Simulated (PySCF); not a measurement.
# A survey of 15N NMR shifts

Averaged over atoms made equivalent by symmetry, fast rotation or ring inversion, no relativistic terms, one conformer, isolated molecule. Shielding tensors at PBE0/pcSseg-1 (GIAO); geometry from GFN2-xTB; PySCF 2.14.0 with density-fitted response routines.

Shieldings were converted by a linear fit to measured shifts: 15N (scatter 6.3 ppm rms vs CH3NO2, solution or neat liquid). A few per cent of atoms miss by over 2 rms, more outside the fitted compound classes.

Problem. Give the 15N shifts of `CN=[P@](C)(CCC#N)NC`, `N#C[C@]12C[C@@H]3[C@H](C1)[C@@H]32`.

Solution. 
```tsv
compound	environment	δ (ppm)
[CH3:1][N:2]=[P@:3]([CH3:4])([CH2:5][CH2:6][C:7]#[N:8])[NH:9][CH3:10]	N8: nitrile nitrogen	-120.1
[CH3:1][N:2]=[P@:3]([CH3:4])([CH2:5][CH2:6][C:7]#[N:8])[NH:9][CH3:10]	N2: nitrogen bonded to C, P	-349.2
[CH3:1][N:2]=[P@:3]([CH3:4])([CH2:5][CH2:6][C:7]#[N:8])[NH:9][CH3:10]	N9: nitrogen bonded to C, P, H	-354.0
N#C[C@]12C[C@@H]3[C@H](C1)[C@@H]32	nitrile nitrogen	-112.9
```

Problem. Order these by 15N shift, lowest first.
A. C=Cc1ccccn1
B. [SiH3]N([SiH3])P1CCC1
C. N#CCC1=C[C@@H]2C[C@H]12

Solution. B (-393.9 ppm, nitrogen bonded to P, 2 Si), C (-119.5 ppm, nitrile nitrogen), A (-78.7 ppm, pyridine-type ring nitrogen).

Time and hardware: 5 timed runs behind this (PBE0/pcSseg-1 NMR shielding; inputs of 15 to 24 atoms) took 15 s to 1.7 min of wall time each (median 37 s), on one thread of Arm Neoverse V2 (where recorded). Some hosts were shared with other jobs, which can slow a run.
